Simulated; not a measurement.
Values are calculated unless marked as measured or tabulated.
Problem. The nobelium ion No90+, 12 electrons, occupied as [Ne] 3s2 (the NIST ground configuration). Level of theory: non-relativistic Kohn-Sham, LDA (Slater exchange, Perdew-Wang correlation), spin-unpolarised, spherical densities, point nucleus; relativity is left out, which matters for an element this heavy (a radial shooting solver on a logarithmic mesh with Libxc functionals). Some entries of the table are withheld. Estimate them.

orbital,occ.,eigenvalue (eV),r(max) (bohr),<1/r> (bohr^-1)
1s,2,-133676.2,(1),101.4
2s,2,-30792.23,(2),(3)
2p,6,-30286.58,0.04070,(4)
3s,2,(5),0.1353,10.57

Solution. 
(1) 1s r(max) (bohr): 0.009843
(2) 2s r(max) (bohr): 0.05273
(3) 2s <1/r> (bohr^-1): 24.50
(4) 2p <1/r> (bohr^-1): 24.49
(5) 3s eigenvalue (eV): -13163.71

Run time: the calculation behind this needed 0.03 s (wall time) on one thread (processor not recorded).
